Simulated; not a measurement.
Relaxation of ClFH$_{7}$O$_{4}$PW (15 atoms, charge 0, multiplicity 1), to a largest force component of 0.03 eV/Å in at most 50 steps.

These are results of RKS PBE/def2-SVP, not measurements.

```xyz
15
Properties=species:S:1:pos:R:3
W 0.523 0.275 -0.275
Cl 0.491 -0.823 3.154
O 2.194 -0.615 0.136
H 2.127 -1.597 0.013
O -0.395 1.736 -1.207
H -1.077 2.134 -0.624
F -0.813 0.869 1.039
O -0.314 -1.404 0.067
H -0.427 -1.636 1.014
O 1.086 0.073 -2.084
H 0.533 0.598 -2.703
P 1.767 1.925 1.086
H 3.129 1.592 0.659
H 1.601 3.061 0.156
H 0.280 0.413 2.640
```

Task: Where does it end, and by what steps?

Result: The run ended unconverged. The force dipped under the threshold on the way, but the program's further checks kept it going. After 49 steps the energy has fallen by 0.513 eV; H13 moved furthest, 1.52 Å.

```csv
step,energy less start (eV),largest force component (eV/Å),accepted
0,0.0000,1.042,yes
2,-0.1677,0.826,yes
4,-0.2513,0.201,yes
6,-0.2903,0.677,yes
8,-0.3283,0.287,yes
10,-0.3493,0.282,yes
12,-0.3566,0.109,yes
14,-0.3584,0.031,yes
16,-0.3593,0.053,yes
18,-0.3606,0.234,yes
20,-0.3615,0.416,yes
22,-0.3640,0.368,yes
24,-0.3750,0.574,yes
26,-0.3959,0.352,yes
28,-0.4237,0.604,yes
30,-0.4665,0.447,yes
32,-0.4806,0.153,yes
34,-0.4899,0.109,yes
36,-0.4947,0.064,yes
38,-0.4973,0.049,yes
40,-0.4997,0.179,yes
42,-0.5017,0.354,yes
44,-0.5048,0.084,yes
46,-0.5070,0.402,yes
48,-0.5108,0.064,yes
49,-0.5133,0.201,yes
```

```xyz
15
Properties=species:S:1:pos:R:3
W 0.661 0.152 -0.240
Cl -0.824 -1.167 3.408
O 2.196 -0.913 0.127
H 3.147 -0.674 0.166
O -0.437 1.583 -0.944
H -0.888 2.130 -0.268
F -0.061 0.901 1.466
O -0.441 -1.278 0.289
H -0.661 -1.550 1.220
O 0.971 -0.040 -2.096
H 0.470 0.565 -2.682
P 2.413 1.923 0.498
H 3.029 1.949 -0.815
H 1.625 3.090 0.199
H -0.496 -0.069 2.741
```

The run took 2.9 min on 4 threads of Arm Neoverse V2, on a shared host, peak memory 0.3 GiB.
